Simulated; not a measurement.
Series (HMgX)2: PBE-D4/def2-TZVP single points on relaxed structures, gas phase. Binding counts from free atoms in the multiplicity of their measured ground term, without zero-point energy. A dash marks a value that wasn't run or was left out as unsound. The structures are stationary points that may keep the symmetry of their start. Remarks come from the PBE and PBE0 runs and from stability tests at other levels; not every state was tested. HOMO above LUMO (over both spins in singlets and doublets, within one spin in higher multiplets; at PBE or PBE0), or a gap under 0.15 eV within one spin, warns that the state may not be the lowest or that an electron is smeared out.

```
                species  atoms    state           geometry  HOMO (eV)  LUMO (eV)  gap (eV)  vertical IE (eV)  vertical triplet (eV)  binding per atom (eV)  point group (within 0.1 Å)                                                                                                                                                                     remarks
  (HMg-mu-F)2 (Mg2H2F2)      6  singlet  PBE0-D4/def2-TZVP      -6.55      -1.72      4.83              9.31                   4.86                   2.92                         D2h                                                           gap within one spin near zero at PBE or PBE0 (+1 doublet), gap within one spin near zero at PBE or PBE0 (triplet)
(HMg-mu-Cl)2 (Mg2H2Cl2)      6  singlet   PBE0-D4/def2-SVP      -6.60      -1.63      4.97              9.22                   4.98                   2.37                         D2h                                                                                                                                                                           –
(HMg-mu-Br)2 (Mg2H2Br2)      6  singlet    PBE-D4/def2-SVP      -6.56      -1.72      4.84              9.07                   4.84                   2.18                         D2h                                                                                                                                                                           –
 (HMg-mu-OH)2 (Mg2O2H4)      8  singlet    PBE-D4/def2-SVP      -5.97      -1.38      4.59              8.64                   4.69                   3.08                         D2h                                                                                                                                                                           –
(HMg-mu-NH2)2 (Mg2N2H6)     10  singlet   PBE0-D4/def2-SVP      -5.48      -1.35      4.13              8.03                   4.10                   2.89                         D2h                                                                                                                                                                           –
 (HMg-mu-Me)2 (C2H8Mg2)     12  singlet   PBE0-D4/def2-SVP      -6.04      -1.43      4.62                 –                      –                   3.03                          C2  gap within one spin near zero at PBE or PBE0 (+1 doublet), HOMO above LUMO (+1 doublet), gap within one spin near zero at PBE or PBE0 (triplet), HOMO above LUMO (triplet)
```

The gap (eV) runs from 4.13 ((HMg-mu-NH2)2) to 4.97 ((HMg-mu-Cl)2). The vertical IE (eV) runs from 8.03 ((HMg-mu-NH2)2) to 9.31 ((HMg-mu-F)2). The vertical triplet (eV) runs from 4.10 ((HMg-mu-NH2)2) to 4.98 ((HMg-mu-Cl)2).

Wall time of the runs, where recorded: PBE-D4/def2-TZVP single point (16 runs, 6 to 12 atoms), 1.1 to 8.5 s each on 2 to 4 threads; PBE0-D4/def2-TZVP single point (6 runs, 6 to 12 atoms), 1.6 to 4.3 s each on 2 to 4 threads; PBE-D4/def2-SVP relaxation (2 runs, 6 to 8 atoms), 3.5 to 7 s each on 4 threads; PBE0-D4/def2-TZVP relaxation (6 atoms), 8 s on 4 threads; PBE0-D4/def2-SVP relaxation (3 runs, 6 to 12 atoms), 5.5 to 54 s each on 2 to 4 threads. They ran on various Arm Neoverse and Intel Xeon processors. Launch command of the longest: `dft run in.yaml --threads 4 --pin off --events-out ev --progress --plain --max-ram 3916MiB`. The times give a sense of scale, and aren't a controlled comparison. The hosts were shared with other jobs. The program was a development build.
